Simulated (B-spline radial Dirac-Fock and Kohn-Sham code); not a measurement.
## Hs³⁺: non-radiative channels of the M5 vacancy

System: hassium as Hs³⁺, configuration [Rn] 5f14 6d4 7s1 (predicted ground configuration).

The run's input, task.json:

```json
{"items": [{
  "Z": 108,
  "q": 3,
  "cfg": [[1, 0, 2], [2, 0, 2], [2, 1, 6], [3, 0, 2], [3, 1, 6], [3, 2, 10], [4, 0, 2], [4, 1, 6], [4, 2, 10], [4, 3, 14], [5, 0, 2], [5, 1, 6], [5, 2, 10], [5, 3, 14], [6, 0, 2], [6, 1, 6], [6, 2, 4], [7, 0, 1]],
  "A": 269,
  "rrms": 5.9666,
  "do": ["binding", "quiet", "decay"],
  "holes": ["K", "L1", "L2", "L3", "M1", "M2", "M3", "M4", "M5", "N1", "N2", "N3", "N4", "N5", "N6", "N7"]
}]}
```

Launch: `python xray_run.py task.json out`

Calculated with an atomic code on a B-spline grid, using a relativistic independent-particle model: LDA orbitals of the hole state, radiative multipoles to third order, Auger rates from the Coulomb interaction with a continuum orbital, Dirac-Fock energies. Kinetic energies are configuration averages from the vacuum level; the two-hole energies are estimated from single-hole states.

```
transition  kinetic energy (eV)  width (meV)  share (%)
   M5-N1N5               1520.5          154        2.9
   M5-N2N5               1752.8          150        2.8
   M5-N1N7               2022.1          104        2.0
   M5-N2N7               2255.4         84.3        1.6
   M5-N3N5               2355.0          199        3.8
   M5-N4N5               2711.9          293        5.6
   M5-N5N5               2813.4          315        6.0
   M5-N4N7               3215.5          182        3.4
   M5-N5N6               3288.1          291        5.5
   M5-N5N7               3319.4          470        8.9
   M5-N5O2               3608.3         39.3        0.7
   M5-N5O3               3774.1         53.3        1.0
   M5-N6N7               3790.5          872       16.5
   M5-N7N7               3820.4          589       11.1
   M5-N4O5               3850.8         43.0        0.8
   M5-N5O4               3926.1         66.3        1.3
   M5-N5O5               3951.2          118        2.2
   M5-N5O6               4131.1         46.1        0.9
   M5-N5O7               4135.9         70.2        1.3
   M5-N6O5               4427.8         39.8        0.8
   M5-N7O5               4456.2         81.3        1.5
   M5-N6O7               4612.8         97.4        1.8
   M5-N7O6               4636.2          124        2.4
   M5-N7O7               4641.3          151        2.9
```

The listed channels hold 88 % of the non-radiative rate. Summed by principal shells, of 5.28 eV in all: MNN 73.6 %, MNO 23.2 %, MOO 1.8 %, MNP 1.2 %.
